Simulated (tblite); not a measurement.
Compound: C₇H₁₀Cl (doublet state).
Atom-mapped SMILES: `[CH2:1][C@@:2]1([Cl:3])[C@@H:4]2[CH2:5][CH2:6][CH2:7][C@H:8]12` (hydrogens: H9, H10 on C1; H11 on C4; H12, H13 on C5; H14, H15 on C6; H16, H17 on C7; H18 on C8)

Computed with GFN2-xTB (tblite), gas phase: L-BFGS steps from a force-field or distance-geometry start until the largest atomic force falls under 0.01 eV/Å.

Step 1: E = -667.3848 eV
```
atom  x, y, z in Å  |  force x, y, z in eV/Å
C1     -2.6973    0.0748   -0.0296    0.654   0.400   0.942
C2     -1.2867    0.0402   -0.4700   -0.356  -0.278   0.650
Cl3    -1.0678    0.1434   -2.2154   -0.019   0.092   0.040
C4     -0.3156    0.7346    0.4785    0.160  -0.358   0.064
C5      1.0740    1.1335    0.0026   -0.181   0.011   0.126
C6      1.6595   -0.0954   -0.6998   -0.035   0.041   0.195
C7      1.0177   -1.2077    0.1266    0.346  -0.090   0.062
C8     -0.3985   -0.7777    0.4211    0.547   0.210   0.140
H9     -2.9444   -0.6632    0.7366   -0.151   0.059  -0.533
H10    -3.0709    1.0613    0.2328   -0.253  -0.184  -0.586
H11    -0.6744    1.1386    1.4118   -0.241   0.688  -0.279
H12     1.0620    2.0082   -0.6380    0.110   0.214   0.128
H13     1.6762    1.2732    0.9140   -0.176   0.463  -0.321
H14     2.7491   -0.0906   -0.6030   -0.111  -0.123  -0.035
H15     1.4262   -0.1501   -1.7614   -0.160   0.009   0.129
H16     1.1206   -2.1889   -0.2903    0.017  -0.531  -0.330
H17     1.5337   -1.1717    1.0987   -0.110  -0.379  -0.102
H18    -0.8721   -1.2562    1.2733   -0.042  -0.243  -0.288
```

Step 2: E = -667.4800 eV
```
atom  x, y, z in Å  |  force x, y, z in eV/Å
C1     -2.6796    0.0860   -0.0064    0.244   0.103   0.583
C2     -1.3000    0.0333   -0.4547    0.492  -0.165   0.266
Cl3    -1.0680    0.1455   -2.2154   -0.089   0.086   0.216
C4     -0.3157    0.7278    0.4857    0.350  -0.116  -0.135
C5      1.0730    1.1385    0.0049   -0.330  -0.237  -0.075
C6      1.6614   -0.0938   -0.6960   -0.210  -0.008   0.121
C7      1.0306   -1.2161    0.1294   -0.124   0.038  -0.323
C8     -0.3880   -0.7733    0.4270    0.413  -0.074   0.085
H9     -2.9477   -0.6613    0.7230   -0.255  -0.172  -0.186
H10    -3.0762    1.0550    0.2184   -0.389   0.243  -0.455
H11    -0.6788    1.1536    1.4018   -0.267   0.676  -0.096
H12     1.0647    2.0116   -0.6337    0.052   0.248   0.045
H13     1.6710    1.2837    0.9050   -0.008   0.468  -0.032
H14     2.7445   -0.0938   -0.6039    0.109  -0.069  -0.019
H15     1.4223   -0.1498   -1.7587   -0.140   0.011   0.200
H16     1.1206   -2.1992   -0.2972    0.027  -0.354  -0.255
H17     1.5296   -1.1803    1.0943    0.137  -0.396   0.214
H18    -0.8724   -1.2610    1.2648   -0.012  -0.284  -0.155
```

**Question.** Estimate the geometry and energy of step 3. (The exact step hangs on the optimiser's Hessian estimate; all steps are aligned on step 2, rigid shifts and turns removed.)

**Answer.** E = -667.5701 eV, largest force 0.924 eV/Å
```
atom  x, y, z in Å  |  force x, y, z in eV/Å
C1     -2.6582    0.0985    0.0265   -0.014  -0.006   0.185
C2     -1.3018    0.0237   -0.4365    0.923   0.004  -0.046
Cl3    -1.0702    0.1492   -2.2107   -0.136   0.069   0.318
C4     -0.3104    0.7213    0.4929    0.307   0.121  -0.099
C5      1.0669    1.1404    0.0041   -0.151  -0.218  -0.104
C6      1.6601   -0.0924   -0.6909   -0.155  -0.081   0.010
C7      1.0413   -1.2269    0.1245   -0.318   0.098  -0.226
C8     -0.3720   -0.7725    0.4358    0.168  -0.258   0.008
H9     -2.9565   -0.6638    0.7074   -0.374  -0.393   0.155
H10    -3.0894    1.0547    0.1957   -0.419   0.434  -0.369
H11    -0.6877    1.1808    1.3888   -0.192   0.535  -0.082
H12     1.0681    2.0188   -0.6282   -0.038   0.185  -0.032
H13     1.6659    1.3031    0.8963    0.068   0.402   0.112
H14     2.7420   -0.0981   -0.6051    0.170  -0.005  -0.011
H15     1.4157   -0.1494   -1.7518   -0.129   0.016   0.167
H16     1.1208   -2.2139   -0.3081    0.027  -0.147  -0.197
H17     1.5287   -1.1964    1.0948    0.237  -0.420   0.188
H18    -0.8722   -1.2710    1.2530    0.026  -0.335   0.022
```

The energy changes by -0.0901 eV. The first-order estimate −F·Δx gives -0.1200 eV and the mean of the old and new forces, exact on a quadratic surface, -0.0907 eV. The step makes an angle of 37° with the force vector and moves no atom by more than 0.041 Å.

What follows is the cost of the whole relaxation. On an Arm Neoverse V1 with one thread, no GPU, on a shared host, this took 0.69 s.
